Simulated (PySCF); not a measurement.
The aim was a calculation of CCl₂GaNO (SMILES O=C=[N][Ga]([Cl])[Cl]), singlet, geometry from GFN2-xTB (such geometries of metal compounds can be far from the true shape) with WB97X/6-31G in PySCF.

Here is a job for PySCF.
```python
from pyscf import gto, scf, dft

mol = gto.M(
    atom='''
Ga   -0.31058645    0.16975485   -0.17357427
Cl   -2.04976377   -0.93807999   -0.33124956
Cl    0.04938093    2.10414411   -0.81545523
N     1.08950948   -0.68522869    0.64438469
C     2.04804883   -1.17334413    1.16591723
O     2.96497859   -1.65610310    1.67107346
''',
    basis='6-31g',
    verbose=4,
)

mf = dft.RKS(mol)
mf.xc = 'wb97x'
mf.omega = 0.5669
mf.kernel()
```

Output, abridged:

```
PySCF version 2.14.0

[INPUT] verbose = 4
[INPUT] num. atoms = 6
[INPUT] num. electrons = 86
[INPUT] charge = 0
[INPUT] spin (= nelec alpha-beta = 2S) = 0
[INPUT] symmetry False subgroup None
[INPUT] Mole.unit = angstrom
[INPUT] Symbol           X                Y                Z      unit          X                Y                Z       unit  Magmom
[INPUT]  1 Ga    -0.310586450000   0.169754850000  -0.173574270000 AA   -0.586923328501   0.320790174817  -0.328007832571 Bohr   0.0
[INPUT]  2 Cl    -2.049763770000  -0.938079990000  -0.331249560000 AA   -3.873492145356  -1.772714264035  -0.625970947283 Bohr   0.0
[INPUT]  3 Cl     0.049380930000   2.104144110000  -0.815455230000 AA    0.093316433476   3.976256094517  -1.540987051544 Bohr   0.0
[INPUT]  4 N      1.089509480000  -0.685228690000   0.644384690000 AA    2.058874527317  -1.294894556794   1.217710582963 Bohr   0.0
[INPUT]  5 C      2.048048830000  -1.173344130000   1.165917230000 AA    3.870251378436  -2.217299055566   2.203264248612 Bohr   0.0
[INPUT]  6 O      2.964978590000  -1.656103100000   1.671073460000 AA    5.602997500299  -3.129581293043   3.157871173429 Bohr   0.0

nuclear repulsion = 579.98596678229
number of shells = 40
number of NR pGTOs = 248
number of NR cGTOs = 80
basis = 6-31g
ecp = {}

******** <class 'pyscf.dft.rks.RKS'> ********
method = RKS
initial guess = minao
damping factor = 0
level_shift factor = 0
DIIS = <class 'pyscf.scf.diis.CDIIS'>
diis_start_cycle = 1
diis_space = 8
diis_damp = 0
SCF conv_tol = 1e-09
SCF conv_tol_grad = None
SCF max_cycles = 50
direct_scf = True
direct_scf_tol = 1e-13
XC library pyscf.dft.libxc version 7.1.2
    S. Lehtola, C. Steigemann, M. J. T. Oliveira, and M. A. L. Marques,  SoftwareX 7, 1–5 (2018)
XC functionals = wb97x
    J.-D. Chai and M. Head-Gordon,  J. Chem. Phys. 128, 084106 (2008)
radial grids:
    Treutler-Ahlrichs [JCP 102, 346 (1995); DOI:10.1063/1.469408] (M4) radial grids

becke partition: Becke, JCP 88, 2547 (1988); DOI:10.1063/1.454033
pruning grids: <function nwchem_prune>
grids dens level: 3
symmetrized grids: False
atomic radii adjust function: <function treutler_atomic_radii_adjust>
small_rho_cutoff = 0
Set gradient conv threshold to 3.16228e-05
Initial guess from minao.
tot grids = 100768
init E= -3013.54274564214
  HOMO = -0.375774303052708  LUMO = -0.0563255901884641  gap/eV = 8.69264
cycle= 1 E= -3012.82948564071  delta_E= 0.713  |g|= 0.756  |ddm|= 3.19
  HOMO = -0.420440118622721  LUMO = -0.0377051364241545  gap/eV = 10.41475
cycle= 2 E= -3012.86435876012  delta_E= -0.0349  |g|= 0.798  |ddm|= 1.51
  HOMO = -0.458102955438992  LUMO = -0.00851071119228042  gap/eV = 12.23403
cycle= 3 E= -3012.97632263875  delta_E= -0.112  |g|= 0.121  |ddm|= 0.599
  HOMO = -0.459322146026297  LUMO = -0.00148236942882773  gap/eV = 12.45845
cycle= 4 E= -3012.97914482231  delta_E= -0.00282  |g|= 0.0471  |ddm|= 0.124
  HOMO = -0.452912658128216  LUMO = 0.00405388996039013  gap/eV = 12.43469
cycle= 5 E= -3012.97963892383  delta_E= -0.000494  |g|= 0.00893  |ddm|= 0.0449
  HOMO = -0.454460131493319  LUMO = 0.00346114043487322  gap/eV = 12.46067
cycle= 6 E= -3012.97966487004  delta_E= -2.59e-05  |g|= 0.00176  |ddm|= 0.0161
  HOMO = -0.454462316063181  LUMO = 0.00316112201212837  gap/eV = 12.45257
cycle= 7 E= -3012.9796666314  delta_E= -1.76e-06  |g|= 0.000599  |ddm|= 0.00439
  HOMO = -0.454503481298925  LUMO = 0.00314739444278045  gap/eV = 12.45331
cycle= 8 E= -3012.97966681544  delta_E= -1.84e-07  |g|= 0.000322  |ddm|= 0.00109
  HOMO = -0.454486781548544  LUMO = 0.00318024995593902  gap/eV = 12.45375
cycle= 9 E= -3012.9796668724  delta_E= -5.7e-08  |g|= 9.5e-05  |ddm|= 0.00056
  HOMO = -0.454494417810208  LUMO = 0.00318044073122392  gap/eV = 12.45397
cycle= 10 E= -3012.97966688762  delta_E= -1.52e-08  |g|= 2.46e-05  |ddm|= 0.000384
  HOMO = -0.454492777493408  LUMO = 0.00318470114558256  gap/eV = 12.45404
cycle= 11 E= -3012.97966688849  delta_E= -8.75e-10  |g|= 4.26e-06  |ddm|= 0.000104
  HOMO = -0.454493248901954  LUMO = 0.00318409361636895  gap/eV = 12.45403
Extra cycle  E= -3012.9796668885  delta_E= -1.82e-12  |g|= 3e-06  |ddm|= 9.94e-06
converged SCF energy = -3012.9796668885
```

What went wrong, and how is it mended?

Omega was given in inverse ångström, but PySCF reads inverse bohr. The run ends without an error, but with the wrong result: -3012.97967 Eh against -3012.99063 Eh for the correct input (6.88 kcal/mol). Mend: drop the line or give bohr^-1.
```diff
 mf.xc = 'wb97x'
-mf.omega = 0.5669
 mf.kernel()
```
